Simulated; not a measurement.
Reaction (ligand exchange at the Si–C bond): `Cl[SiH2]C[SiH2]Cl` + `[SiH3]S` → `[SiH3]S[SiH2]Cl` + `C[SiH2]Cl`

Isolated molecules relaxed with PBE0-D4/def2-TZVP; ΔE leaves out vibrations. CCSD(T)/CBS adds triple-zeta CCSD(T) − MP2 to the extrapolated MP2 energy (def2 sets, frozen cores). Each species was taken in one conformer, which may not be the lowest.

```json
{"species": "`Cl[SiH2]C[SiH2]Cl`", "CCSD(T)/CBS(def2) energy (Eh)": "-1539.49372"}
{"species": "`[SiH3]S`", "CCSD(T)/CBS(def2) energy (Eh)": "-689.27336"}
{"species": "`[SiH3]S[SiH2]Cl`", "CCSD(T)/CBS(def2) energy (Eh)": "-1438.81399"}
{"species": "`C[SiH2]Cl`", "CCSD(T)/CBS(def2) energy (Eh)": "-789.97638"}
```

**Question.** Work out ΔE.

**Answer.** ΔE = (-1438.81399) + (-789.97638) − (-1539.49372) − (-689.27336) = -0.02329 Eh = -0.63 eV.

Largest T1 diagnostic among the species: 0.011.

The D4 term adds −0.04 eV with B3LYP and −0.02 eV with PBE0; it sums over pairs of atoms, weighted by their polarisabilities, and B3LYP, whose exchange is more repulsive, gets the larger term.

B3LYP here is the variant with VWN-RPA as its local correlation; programs differ in this.

Wall times of runs on species here (6 to 11 atoms): PBE0-D4/def2-TZVP relaxation (4 runs), 7.5 to 40 s each on 2 threads, plus one NVIDIA H100 GPU for one of the runs; PBE0-D4/def2-TZVP vibrational analysis (3 runs), 28 to 90 s each on 2 threads, plus one NVIDIA H100 GPU for one of the runs. The processor wasn't recorded. Some GPUs were shared, and the program was a development build.
